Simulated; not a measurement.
`BB(C)C` → `BBC` + `[CH2]` (triplet) at 500 K and 1 bar (formal loss of a carbene).

Gas-phase electronic energies from the program, PBE0-D4/def2-TZVP geometries. CBS: MP2 limit from def2 TZ/QZ plus the TZ coupled-cluster correction, frozen cores. This one scheme is used for every species. Triplets are unrestricted, without spin–orbit coupling.

| species | CCSD(T)/CBS energy (Eh) | H − E (kJ/mol) | S (J/(mol·K)) |
| --- | --- | --- | --- |
| `BB(C)C` | -130.47941 | 298.7 | 385.6 |
| `BBC` | -91.20122 | 213.1 | 340.7 |
| `[CH2]` (triplet) | -39.09499 | 62.7 | 213.9 |

H − E and S are ideal-gas, rigid-rotor, harmonic terms from PBE0-D4/def2-TZVP, for one conformer and one mirror image of each species, with the whole ground term of open shells counted as degenerate. 1 Eh = 2625.50 kJ/mol, R = 8.31446 J/(mol·K).

Question: By hand: ΔE, ΔH, ΔS and ΔG.

Answer: ΔE = (-91.20122) + (-39.09499) − (-130.47941) = 0.18320 Eh = 481.0 kJ/mol. Δ(H − E) = 213.1 + 62.7 − 298.7 = -22.9, so ΔH = 458.1 kJ/mol. ΔS = 340.7 + 213.9 − 385.6 = 169.0 J/(mol·K). ΔG = 458.1 − 500 × (169.0)/1000 = 373.6 kJ/mol.

Question: By hand: the equilibrium constant, and the temperature at which ΔG would vanish if ΔH and ΔS stayed fixed.

Answer: log₁₀ K = −ΔG/(RT ln 10) = -39.0. ΔG = 0 at ΔH/ΔS = 2711 K, far beyond where these terms or the molecules hold.

The number of gas molecules changes by +1, which sets the sign of ΔS. A doubt of 5 kJ/mol in ΔE shifts log₁₀ K by 0.5 here. Other conformers and mirror images would add mixing entropy, several J/(mol·K) or more a flexible species. A triplet takes part, so the spin changes. These are equilibria of isolated gas molecules and say nothing of rates. Largest T1 diagnostic: 0.011 (customary marks: 0.02 for closed shells, 0.045 for open ones).

Wall times of runs on species here (3 to 12 atoms): PBE0-D4/def2-TZVP relaxation (3 runs), 2.4 to 22 s each; PBE0-D4/def2-TZVP vibrational analysis (3 runs), 1.9 s to 2.4 min each. They ran on 2 threads of various AMD EPYC and Arm Neoverse processors. The hosts were shared, and the program was a development build.
